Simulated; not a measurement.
(1) Predict a relaxed structure of Ti(C5H4Cl)Cl3 (C5H4Cl4Ti), charge 0, singlet, at r2SCAN-D4/def2-SVP.

Results:

(1) 
```csv
atom,x (Å),y (Å),z (Å)
Ti1,0.638,-0.812,0.696
C2,-1.395,0.077,-0.163
Cl3,-2.884,-0.636,0.301
C4,-0.602,-0.322,-1.272
C5,0.563,0.484,-1.261
C6,0.482,1.374,-0.154
C7,-0.732,1.126,0.531
H8,-0.841,-1.128,-1.964
H9,1.403,0.400,-1.951
H10,1.250,2.087,0.148
H11,-1.086,1.604,1.443
Cl12,0.028,-0.779,2.821
Cl13,2.835,-0.563,0.750
Cl14,0.341,-2.912,0.074
```
The metal has 8 neighbours: C 2.38 Å, C 2.38 Å, C 2.35 Å, C 2.35 Å, C 2.38 Å, Cl 2.21 Å, Cl 2.21 Å, Cl 2.21 Å. This is one stationary point.

Timing: the r2SCAN-D4/def2-SVP relaxation behind this (14 atoms in its input) took 58 s (wall time) on 4 threads of Intel Xeon at 2.5 GHz. The host was shared, so the time is rough. The program was a development build.
